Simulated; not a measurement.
The numbers below are computed, except where a source is named.
All-electron atom: the dubnium ion Db10+ in [Rn] 5f8 6f1 (not the ground configuration). Level of theory: non-relativistic Kohn-Sham, PBE, spin-polarised, spherical densities, point nucleus; open shells are filled with parallel spins first (spin-orbit coupling, left out, can overturn this in heavy ions); relativity is left out, which matters for an element this heavy (a radial shooting solver on a logarithmic mesh with Libxc functionals).

Local quantities along the radius. ELF = 1/(1 + alpha^2) is the electron localisation function; alpha = (tau - tau_W)/tau_unif compares the Pauli kinetic energy density with that of the uniform gas (summed over spins).

| r (bohr) | ELF | alpha |
|---|---|---|
| 0.001005 | 0.999 | 0.02753 |
| 0.001362 | 0.999 | 0.03046 |
| 0.001831 | 0.999 | 0.03479 |
| 0.002461 | 0.998 | 0.04161 |
| 0.003336 | 0.997 | 0.05336 |
| 0.004485 | 0.995 | 0.07398 |
| 0.006029 | 0.987 | 0.1144 |
| 0.008171 | 0.959 | 0.2059 |
| 0.01099 | 0.850 | 0.4194 |
| 0.01477 | 0.560 | 0.8870 |
| 0.02002 | 0.341 | 1.390 |
| 0.02691 | 0.450 | 1.106 |
| 0.03618 | 0.672 | 0.6979 |
| 0.04904 | 0.649 | 0.7360 |
| 0.06593 | 0.417 | 1.183 |
| 0.08864 | 0.493 | 1.014 |
| 0.1201 | 0.659 | 0.7199 |
| 0.1615 | 0.401 | 1.222 |
| 0.2172 | 0.509 | 0.9821 |
| 0.2943 | 0.709 | 0.6402 |
| 0.3957 | 0.293 | 1.554 |
| 0.532 | 0.565 | 0.8776 |
| 0.721 | 0.632 | 0.7630 |
| 0.9694 | 0.352 | 1.356 |
| 1.303 | 0.590 | 0.8344 |
| 1.766 | 0.324 | 1.445 |
| 2.375 | 0.028 | 5.928 |
| 3.193 | 0.002 | 20.48 |
| 4.327 | 0.000 | 170.0 |

On this mesh the ELF has minima near r = 0.020, 0.077, 0.19, 0.40, 0.97 bohr, which separate the shells, and maxima near 0.042 (0.70), 0.12 (0.66), 0.29 (0.71), 0.62 (0.71), 1.3 (0.59).

The calculation behind this took 0.39 s of wall time on one thread (processor not recorded).
